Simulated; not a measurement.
Question: Coulomb parameter of the 6d shell of neutral darmstadtium in the model configuration [Rn] 5f14 6d9 7s1, as a second difference U = [E(n + 0.25) + E(n - 0.25) - 2 E(n)] / (0.25)^2 with all orbitals relaxed. "Bare": the charge of the atom changes with n. "Screened": the 7s shell takes up the change at fixed total charge, which measures U(6d,6d) + U(7s,7s) - 2 U(6d,7s). Calculated with a radial shooting solver on a logarithmic mesh with Libxc functionals: scalar-relativistic Kohn-Sham, PBE, spin-unpolarised, spherical densities, finite nucleus; Fermi nuclear charge, rms radius 6.05 fm (estimated from 0.836 A^(1/3) + 0.57 fm). Estimate both.

Answer: U(bare) = 8.641 eV, U(screened by 7s) = 0.381 eV, against the Slater integral F0(6d,6d) = 12.766 eV with frozen orbitals. The step up makes a negative ion, whose loosely bound charge lowers the bare value.

Time and hardware: 5 timed runs behind this needed 0.17 s of wall time each, on one thread (processor not recorded).
